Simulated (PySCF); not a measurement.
Precursor series Zr NH2-OCH3. Isolated molecules, 0 K electronic values unless said otherwise. One relaxed conformer stands for each flexible species; it need not be the lowest.

Level of theory: PySCF with TPSSh-D3(BJ)/def2-TZVP // PBE-D3(BJ)/def2-SVP. 

```csv
species,mean distance from the central atom to its bonded neighbours (Å),charge on the central atom (Mulliken) (e),HOMO (eV),coordination number,HOMO–LUMO gap (eV)
0 of 4 NH2 replaced by OCH3 ([Zr(NH2)4]),___,___,-5.93,4,5.58
1 of 4 NH2 replaced by OCH3,2.032,1.73,-5.94,4,5.72
2 of 4 NH2 replaced by OCH3 ([Zr(NH2)2(OCH3)2]),2.005,1.74,___,4,___
4 of 4 NH2 replaced by OCH3 ([Zr(OCH3)4]),1.945,___,-6.71,4,6.63
```

Q: Fill in the missing entries.

A: 
- 0 of 4 NH2 replaced by OCH3 ([Zr(NH2)4]), mean distance from the central atom to its bonded neighbours (Å): 2.059
- 0 of 4 NH2 replaced by OCH3 ([Zr(NH2)4]), charge on the central atom (Mulliken) (e): 1.72
- 2 of 4 NH2 replaced by OCH3 ([Zr(NH2)2(OCH3)2]), HOMO (eV): -5.86
- 2 of 4 NH2 replaced by OCH3 ([Zr(NH2)2(OCH3)2]), HOMO–LUMO gap (eV): 5.42
- 4 of 4 NH2 replaced by OCH3 ([Zr(OCH3)4]), charge on the central atom (Mulliken) (e): 1.77
